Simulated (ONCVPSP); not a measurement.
**Debugging a pseudopotential input (phosphorus, ONCVPSP 4.0.1)**

Command:

```bash
oncvpsp.x < P.dat > P.out
```

Input:

```
# ATOM AND REFERENCE CONFIGURATION
# atsym  z   nc   nv     iexc    psfile
  P 15.00    3    2        4      upf
#
#   n    l    f
    1    0    2.00
    2    0    2.00
    2    1    6.00
    3    0    2.00
    3    1    3.00
#
# PSEUDOPOTENTIAL AND OPTIMIZATION
# lmax
    0
#
#   l,   rc,      ep,       ncon, nbas, qcut
    0    1.60    0.00    4    9    4.70
    1    1.50    0.00    5    8    5.10
#
# LOCAL POTENTIAL
# lloc, lpopt,  rc(5),   dvloc0
    4    5    1.25   -1.00
#
# VANDERBILT-KLEINMAN-BYLANDER PROJECTORs
# l, nproj, debl
    0    3    1.50
    1    2    0.90
#
# MODEL CORE CHARGE
# icmod, fcfact, rcfact
    0    0.00    0.00
#
# LOG DERIVATIVE ANALYSIS
# epsh1, epsh2, depsh
   -2.00    5.00    0.02
#
# OUTPUT GRID
# rlmax, drl
    6.00    0.01
#
# TEST CONFIGURATIONS
# ncnf
    4
# nvcnf
#   n    l    f
    2
    3    0    2.00
    3    1    2.00
#
    2
    3    0    2.00
    3    1    1.00
#
    2
    3    0    2.00
    3    1    0.00
#
    2
    3    0    2.00
    3    1    2.50
#
```

Output:

```
ONCVPSP  (Optimized Norm-Conservinng Vanderbilt PSeudopotential)
scalar-relativistic version 4.0.1

Read ERROR, input data file line  18
Program will stop
```

Question: This input was made by a single change from one that runs to its end. What was changed?

Answer: The change: lmax lowered by one with the lists unchanged. The program refuses the input: "Read ERROR, input data file line 18".
